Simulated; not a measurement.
Total energies of Cu(C2H4)(SiH3) (C₂H₇CuSi) from the program at PBE0-D4/def2-TZVPD, gas phase (1 Eh = 27.2114 eV = 2625.5 kJ/mol). The reference geometry is relaxed at PBE0-D4/def2-SVP.

| state | geometry | energy (Eh) |
| --- | --- | --- |
| charge 0 singlet | reference | -2009.99523 |
| charge -1 doublet | reference | -2010.00913 |
| free Cu atom (doublet) | – | -1640.24421 |
| free C atom (triplet) | – | -37.80543 |
| free H atom (doublet) | – | -0.50104 |
| free Si atom (triplet) | – | -289.24952 |

Task: Work out the vertical electron affinity, to the doublet.

Result: E(charge 0 singlet) − E(charge -1 doublet) = -2009.99523 − (-2010.00913) = 0.01390 Eh = 0.38 eV.

Task: What is the binding energy per atom against free atoms?

Result: Atoms: 1 × (-1640.24421) + 2 × (-37.80543) + 7 × (-0.50104) + 1 × (-289.24952) = -2008.61187 Eh. Binding: -2008.61187 − (-2009.99523) = 1.38336 Eh = 37.64 eV, or 3.42 eV for each of 11 atoms (no zero-point energy, no counterpoise term).

At PBE0-D4/def2-TZVPD the highest occupied level of the charge -1 doublet lies above zero (up to 1.34 eV). By energy differences its removal costs 0.38 eV (vertical, to the charge 0 singlet, at PBE0-D4/def2-TZVPD); a positive level beside a positive removal energy at the same level points to self-interaction error.

Timing: of two timed runs behind this (PBE0-D4/def2-TZVPD single point; inputs of 11 atoms), the shorter took 3.6 s of wall time and the longer 10 s, on 4 threads of Arm Neoverse V1. Launch command: `dft run in.yaml --threads 4 --pin off --events-out ev --progress --plain --max-ram 3916MiB`. The hosts were shared, so the times are rough. The program was a development build.
